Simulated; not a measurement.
Results at the PBE0-D4/def2-TZVP geometry: HOMO energy (PBE/def2-TZVPP) -6.58 eV; HOMO energy (B3LYP/def2-TZVPP) -7.74 eV; LUMO energy (ωB97M-V/def2-TZVPP) -0.09 eV.

Each molecule was computed in one conformer, which needn't be the lowest.

**Question.** Which molecule gave them?
A. `C[N]=[Mo]([F])([Cl])([Cl])[Cl]`
B. `[NH]=[Mo](=[NH])([NH2])[OH]`
C. `[CH3][Mo]([NH2])(=[O])=[S]`
D. `C[N]=[Mo](=[O])([OH])[Cl]`

**Answer.** D. The others give `C[N]=[Mo]([F])([Cl])([Cl])[Cl]`: -7.21, -8.27, -2.47; `[CH3][Mo]([NH2])(=[O])=[S]`: -6.22, -7.20, -0.50; `[NH]=[Mo](=[NH])([NH2])[OH]`: -5.96, -7.05, 1.06.

B3LYP here is the variant with VWN-RPA as its local correlation; programs differ in this.

Wall-clock times of runs on species here: PBE0-D4/def2-TZVP vibrational analysis (4 runs), 74 s to 2.4 min each. They ran on 2 to 8 threads of AMD EPYC 7R13 or Arm Neoverse V1, plus one NVIDIA H100 GPU for 2 of the runs. Shared hosts and GPUs; development build.
